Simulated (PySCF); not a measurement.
Lewis adducts of Ga(Cl)3. All species are isolated molecules in the gas phase. One relaxed conformer stands for each flexible species; it need not be the lowest. Strings in code marks are SMILES.

The numbers are results of PySCF 2.14.0 with PBE-D3(BJ)/def2-TZVP // PBE-D3(BJ)/def2-SVP, not measurements. All candidates: neutral, multiplicity 1. Excitations are Tamm–Dancoff values on a coarser integration grid. The basis has no diffuse functions, so Rydberg states are missing or too high.

```
Property               Result
-------------------  --------
T1 excitation (TDA)   5.22 eV
LUMO                 -1.91 eV
HOMO–LUMO gap         5.37 eV
```

Task: Say which member has these values.
(A) [Ga(Cl)3(O(CH3)2)]
(B) [Ga(Cl)3(H2O)]
(C) [Ga(Cl)3(CH3CN)]
(D) [Ga(Cl)3(N(CH3)3)]

Result: A, [Ga(Cl)3(O(CH3)2)]. The others give [Ga(Cl)3(CH3CN)]: 4.41 eV, -2.47 eV, 4.42 eV; [Ga(Cl)3(H2O)]: 5.13 eV, -2.25 eV, 5.27 eV; [Ga(Cl)3(N(CH3)3)]: 5.41 eV, -1.53 eV, 5.56 eV
